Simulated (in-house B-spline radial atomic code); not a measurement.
Ionisation energies along the 51-electron series, configuration [Kr] 4d10 4f5, as differences of self-consistent energies. Dirac energy differences include first-order Breit, QED and recoil terms. NIST's values go from ground level to ground level; the uncertainty of those that are theory runs from under 0.1 % in few-electron ions to several per cent in heavy many-electron ones. Computed with a radial B-spline atomic code at the basis-set limit: Dirac-Hartree-Fock, average of the configuration, finite nuclei.

| ion | configuration after | ionisation energy (eV) | IE/(q+1)² (eV) | Breit and QED recoil part (eV) | tabulated value (eV) | computed minus tabulated (eV) |
| --- | --- | --- | --- | --- | --- | --- |
| Po33+ | [Kr] 4d10 4f4 | 1292.7 | 1.1183 | -0.038621 | 1320 | -27.3 |
| At34+ | [Kr] 4d10 4f4 | 1363.5 | 1.113 | -0.05951 | 1380 | -16.5 |
| Rn35+ | [Kr] 4d10 4f4 | 1435.9 | 1.108 | -0.082066 | 1460 | -24.1 |
| Fr36+ | [Kr] 4d10 4f4 | ? | ? | ? | ? | ? |
| Ra37+ | [Kr] 4d10 4f4 | ? | ? | ? | ? | ? |
| Ac38+ | [Kr] 4d10 4f4 | 1663.6 | 1.0938 | -0.15992 | 1680 | -16.4 |

(1) Fill in the row of Fr36+.

(2) Fill in the row of Ra37+.

Where a p, d or f electron is removed, the computed value is a mean over both j, so part of the spin-orbit splitting enters the gap to the tabulated one, beside averaging over terms, missing correlation and the tabulated value's own uncertainty.

Results:

(1) ionisation energy (eV): 1510.1; IE/(q+1)² (eV): 1.1031; Breit and QED recoil part (eV): -0.10629; tabulated value (eV): 1530; computed minus tabulated (eV): -19.9.

(2) ionisation energy (eV): 1586.0; IE/(q+1)² (eV): 1.0983; Breit and QED recoil part (eV): -0.13223; tabulated value (eV): 1610; computed minus tabulated (eV): -24.0.

Cost: 12 timed runs behind this took 0.58 to 1.2 s of wall time each (median 0.89 s), on one thread (processor not recorded).
